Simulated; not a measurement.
Species: Am I. Configuration: [Rn] 5f7 6d2 (not the ground configuration). Method: scalar-relativistic Kohn-Sham, B86b exchange with PBE correlation, spin-polarised, spherical densities, point nucleus; open shells are filled with parallel spins first (spin-orbit coupling, left out, can overturn this in heavy ions); computed with a radial shooting solver on a logarithmic mesh with Libxc functionals.

Local quantities along the radius. ELF = 1/(1 + alpha^2) is the electron localisation function; alpha = (tau - tau_W)/tau_unif compares the Pauli kinetic energy density with that of the uniform gas (summed over spins); s = |grad rho|/(2 (3 pi^2)^(1/3) rho^(4/3)) is the reduced gradient; r v_xc is r times the local exchange-correlation potential of spin up (hartree bohr). tau is taken from the large components.

| r (bohr) | ELF | alpha | s | r v_xc |
|---|---|---|---|---|
| 0.000862 | 1.000 | 0.01878 | 1.027 | -0.1682 |
| 0.001187 | 1.000 | 0.02213 | 0.8794 | -0.1926 |
| 0.001648 | 0.999 | 0.02742 | 0.7732 | -0.2260 |
| 0.002288 | 0.999 | 0.03613 | 0.7047 | -0.2682 |
| 0.00315 | 0.997 | 0.05113 | 0.6697 | -0.3174 |
| 0.004373 | 0.993 | 0.08102 | 0.6643 | -0.3730 |
| 0.006023 | 0.980 | 0.1443 | 0.6874 | -0.4272 |
| 0.008361 | 0.916 | 0.3021 | 0.7316 | -0.4748 |
| 0.01151 | 0.684 | 0.6804 | 0.7505 | -0.5077 |
| 0.01598 | 0.373 | 1.297 | 0.6175 | -0.5316 |
| 0.02219 | 0.394 | 1.241 | 0.3517 | -0.6023 |
| 0.03056 | 0.658 | 0.7205 | 0.2887 | -0.7631 |
| 0.04242 | 0.734 | 0.6015 | 0.4032 | -0.8819 |
| 0.05841 | 0.473 | 1.055 | 0.4677 | -0.8967 |
| 0.08109 | 0.397 | 1.233 | 0.2397 | -0.9692 |
| 0.1117 | 0.686 | 0.6760 | 0.2644 | -1.212 |
| 0.155 | 0.513 | 0.9746 | 0.4526 | -1.207 |
| 0.2152 | 0.377 | 1.286 | 0.1861 | -1.236 |
| 0.2963 | 0.712 | 0.6353 | 0.2792 | -1.521 |
| 0.4114 | 0.459 | 1.086 | 0.5493 | -1.341 |
| 0.5665 | 0.415 | 1.188 | 0.2993 | -1.284 |
| 0.7865 | 0.629 | 0.7675 | 0.4261 | -1.439 |
| 1.083 | 0.422 | 1.171 | 0.5291 | -1.335 |
| 1.503 | 0.540 | 0.9235 | 0.5431 | -1.292 |
| 2.087 | 0.501 | 0.9990 | 0.8679 | -1.134 |
| 2.874 | 0.204 | 1.977 | 1.323 | -0.8869 |
| 3.99 | 0.095 | 3.094 | 1.501 | -0.7133 |
| 5.495 | 0.067 | 3.726 | 1.812 | -0.5992 |
| 7.628 | 0.028 | 5.937 | 2.915 | -0.4720 |
| 10.5 | 0.006 | 13.40 | 5.708 | -0.3722 |
| 14.58 | 0.000 | 51.18 | 15.13 | -0.2435 |

On this mesh the ELF has minima near r = 0.019, 0.069, 0.18, 0.48, 1.1 bohr, which separate the shells, and maxima near 0.036 (0.74), 0.11 (0.69), 0.30 (0.71), 0.79 (0.63), 1.8 (0.57).

The run behind this took 0.39 s of wall time on one thread (processor not recorded).
